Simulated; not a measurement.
Results of a calculation; reference values are marked as such.
Neutral meitnerium, configuration [Rn] 5f14 6d7 7s2 (a chosen configuration; the ground configuration is not known). Level of theory: Dirac Kohn-Sham, PBE, spin-unpolarised, spherical densities, finite nucleus; open shells fill j = l - 1/2 first; Fermi nuclear charge, rms radius 6.02 fm (estimated from 0.836 A^(1/3) + 0.57 fm) (a radial shooting solver on a logarithmic mesh with Libxc functionals).

Normalised radial functions P(r) = r R(r) (large component), r in bohr:

r,6p1/2,5f7/2
0.0004619,0.0200,0.0000
0.0007524,0.0291,0.0000
0.001226,0.0423,0.0000
0.001981,0.0615,0.0000
0.003227,0.0910,0.0000
0.005257,0.1346,0.0000
0.008564,0.1914,0.0002
0.01395,0.2405,0.0013
0.02255,0.2162,0.0071
0.03673,0.0187,0.0338
0.05983,-0.2856,0.1332
0.09747,-0.1942,0.3863
0.1588,0.3967,0.6853
0.2587,0.0476,0.4156
0.418,-0.6405,-0.6541
0.681,0.5509,-1.2490
1.109,1.1116,-0.7389
1.807,0.3789,-0.1879
2.944,0.0321,-0.0189
4.758,0.0005,-0.0005
7.751,0.0000,0.0000
12.63,0.0000,0.0000

6p1/2: eigenvalue -76.688 eV, 4 radial nodes at r = 0.0379, 0.115, 0.264, 0.573 bohr, <r> = 1.08 bohr, 90 % of the charge inside 1.54 bohr. 5f7/2: eigenvalue -46.572 eV, 1 radial node at r = 0.319 bohr, <r> = 0.788 bohr, 90 % of the charge inside 1.20 bohr.

The run behind this took 0.24 s on one thread (processor not recorded).
